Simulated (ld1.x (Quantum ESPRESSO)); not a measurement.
## Transferability test, TM potential for silver (Ag)

| Quantity | Value |
| --- | --- |
| Element | Ag |
| Generator | ld1.x (Quantum ESPRESSO) 7.5 |
| Type | norm-conserving Troullier–Martins (Kleinman–Bylander form) |
| Functional | PBEsol |
| Relativity | scalar-relativistic |
| Frozen core | [Kr] |
| Valence charge | 11 |
| Reference configuration | 4d10 5s0.5 5p0 (charge +0.5) |
| Partial waves | 5s (bound): rc 2.30 bohr; 5p (bound, empty): rc 2.35 bohr; 4d (bound): rc 1.75 bohr |
| Local potential | the d channel |
| Core correction | none |

Energies are relative to the spin-unpolarised reference configuration 4d10 5s0.5 5p0; without spin polarisation the order of configurations can differ from experiment.

```csv
valence configuration,charge,ΔE all-electron (eV),error AE − PS (meV)
4d10 5s1 5p0,0,-3.020,+0.4
4d10 5s0 5p0,+1,4.726,-0.4
4d9 5s0 5p0,+2,26.839,-7.7
4d7 5s0 5p0,+4,114.715,-486
4d8 5s0 5p0,+3,63.021,-138
4d10 5s0 5p1,0,0.910,+0.4
4d9 5s1 5p0,+1,10.145,-51
```

ld1.x printed “convergence not achieved” for 2 of the counted tests; their residual had stalled under 1e-8, short of the target of 1e-14.

Note: ghost states, extra bound levels that the all-electron valence spectrum of the same l lacks: s at -120.6 eV, p at -33.6 eV. A true bound ghost makes a file unfit for plane-wave use.

Time and hardware: the calculation behind this took 4.8 s (wall time) on one thread (processor not recorded).
